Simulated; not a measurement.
Fm54+, configuration [Kr] 4d10. Calculated with a radial shooting solver on a logarithmic mesh with Libxc functionals: scalar-relativistic Kohn-Sham, exchange-only LDA, spin-polarised, spherical densities, point nucleus.

Normalised radial functions P(r) = r R(r), r in bohr:

```
   r/bohr * 3d, o 4d (the largest magnitude, 2.94, reaches the edge; | marks zero, & curves that meet)
 0.001021                             &
 0.001151                             &
 0.001298                             &
 0.001463                             &
  0.00165                             &
  0.00186                             &
 0.002097                             &
 0.002365                             &
 0.002645                             &
 0.002982                             &
 0.003362                             &
 0.003791                             &
 0.004274                             &
 0.004819                             &
 0.005434                             &
 0.006127                             &
 0.006908                             &
 0.007726                             &
 0.008711                             &
 0.009822                             o*
  0.01107                             o*
  0.01249                             |&
  0.01408                             |&
  0.01587                             |o*
   0.0179                             |o*
  0.02018                             | o*
  0.02257                             | o *
  0.02545                             |  o *
  0.02869                             |   o *
  0.03235                             |    o  *
  0.03648                             |     o   *
  0.04113                             |      o    *
  0.04637                             |        o    *
  0.05228                             |         o      *
  0.05895                             |          o       *
  0.06593                             |           o         *
  0.07434                             |            o          *
  0.08382                             |            o            *
   0.0945                             |           o              *
   0.1066                             |         o                *
   0.1201                             |      o                  *
   0.1355                             | o                     *
   0.1527                          o  |                    *
   0.1722                     o       |                 *
   0.1926                 o           |             *
   0.2172             o               |          *
   0.2448          o                  |      *
   0.2761         o                   |    *
   0.3113          o                  |  *
   0.3509             o               |*
   0.3957                o            |*
   0.4461                    o        *
    0.503                       o     *
   0.5626                          o  *
   0.6344                           o *
   0.7153                            o*
   0.8064                             &
   0.9093                             &
```

3d: eigenvalue -7274.0 eV, 0 radial nodes, <r> = 0.123 bohr, 90 % of the charge inside 0.190 bohr. 4d: eigenvalue -3400.3 eV, 1 radial node at r = 0.144 bohr, <r> = 0.282 bohr, 90 % of the charge inside 0.411 bohr.

The run behind this needed 0.23 s of wall time on one thread (processor not recorded).
